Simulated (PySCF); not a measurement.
## ¹⁷O chemical shifts

Calculated, not measured (PySCF 2.14): coordinates at the GFN2-xTB level, PBE0/pcSseg-1 with gauge-including orbitals. Relativity neglected, isolated molecule, single conformer, one averaged value for each set of equivalent atoms.

Shieldings were converted by a linear fit to measured shifts: ¹⁷O (scatter 10.7 ppm rms, 12.2 ppm with the 3 outliers that the fit left out vs liquid water, solution or neat liquid). Occasional misses reach two or three times the rms, and more in compound classes unlike the fitted ones.

Task: Give the ¹⁷O shifts of `COCC(=O)/C=C/[SiH](C)C`, `CC[C@H](COC)OC`, `C=C(O[SiH2]O)C1CCCC1`, `COc1ccncc1`.

Result: 
```
                                                               compound                 environment  δ (ppm)
[CH3:1][O:2][CH2:3][C:4](=[O:5])/[CH:6]=[CH:7]/[SiH:8]([CH3:9])[CH3:10]           O5: ketone oxygen    552.2
[CH3:1][O:2][CH2:3][C:4](=[O:5])/[CH:6]=[CH:7]/[SiH:8]([CH3:9])[CH3:10]            O2: ether oxygen    -21.8
                 [CH3:1][CH2:2][C@H:3]([CH2:4][O:5][CH3:6])[O:7][CH3:8]            O7: ether oxygen      4.6
                 [CH3:1][CH2:2][C@H:3]([CH2:4][O:5][CH3:6])[O:7][CH3:8]            O5: ether oxygen    -11.4
[CH2:1]=[C:2]([O:3][SiH2:4][OH:5])[CH:6]1[CH2:7][CH2:8][CH2:9][CH2:10]1  O3: oxygen bonded to C, Si     95.5
[CH2:1]=[C:2]([O:3][SiH2:4][OH:5])[CH:6]1[CH2:7][CH2:8][CH2:9][CH2:10]1  O5: oxygen bonded to Si, H    -11.4
                                                             COc1ccncc1                ether oxygen     64.4
```

Task: Match the shifts 81.3, 15.6, -21.7 ppm to `C=C[C@H](Cl)CO`, `CCCC(OC)OC`, `Cc1cc(O)ccn1`.

Result: 81.3: Cc1cc(O)ccn1 (phenol-type oxygen); 15.6: CCCC(OC)OC (ether oxygen); -21.7: C=C[C@H](Cl)CO (alcohol oxygen).

Run times: 7 timed runs behind this (PBE0/pcSseg-1 NMR shielding; inputs of 13 to 24 atoms) took 20 s to 3.3 min of wall time each (median 37 s), on one thread of Arm Neoverse V1 or Intel Xeon at 2.5 GHz (where recorded). Some hosts were shared with other jobs.
